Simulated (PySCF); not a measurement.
Compound: CH5BCl2OSi.
SMILES with atom numbers: `[CH3:1][O:2][SiH2:3][B:4]([Cl:5])[Cl:6]` (hydrogens: H7, H8, H9 on C1; H10, H11 on Si3)

Method: PBE0-D3(BJ)/def2-SVP geometry optimisation, gas phase (PySCF).

Question: What internal coordinates does the optimisation give?

Answer: 
```
               bond  length (Å)   order
              C1–O2       1.400  single
             O2–Si3       1.666  single
             Si3–B4       2.015  single
             B4–Cl5       1.752  single
             B4–Cl6       1.742  single
C1–H7, C1–H8, C1–H9       1.104  single
   Si3–H10, Si3–H11       1.501  single
```

Bonds in one row agree within 0.01 Å and their mean is given. Orders are formal, as drawn. A selection of angles:
```
      angle  degrees
   O2–C1–H7    112.1
   O2–C1–H8    108.8
   H7–C1–H8    107.9
  C1–O2–Si3    124.2
  O2–Si3–B4    108.0
 O2–Si3–H10    111.3
 B4–Si3–H10    109.8
H10–Si3–H11    107.0
 Si3–B4–Cl5    118.7
 Si3–B4–Cl6    122.4
 Cl5–B4–Cl6    118.9
```

Torsions: C1–O2–Si3–B4 -176° (antiperiplanar); O2–Si3–B4–Cl5 176° (antiperiplanar). The mirror-image conformer, all signs reversed, is as good.

B4 (three-coordinate boron) is planar (angles 122.4°, 118.9° and 118.7°, sum 360.0°, 0.00 Å off the plane of its three neighbours). Si3 (oxygen-bound silicon) is tetrahedral (angles from 107.0° to 111.3°).

Point group: near Cs, missed by 0.29 Å at most; the miss may be what the optimiser left on a soft mode. Not checked by PBE0-D3(BJ)/def2-SVP frequencies. One conformer, not necessarily the lowest.

Hardware: an Intel Xeon Platinum 8488C with one thread, no GPU, shared host with 96 logical CPUs at a one-minute load of 69. Cost: 60 s wall, 0.53 GiB resident at most. These figures are those of the optimisation.
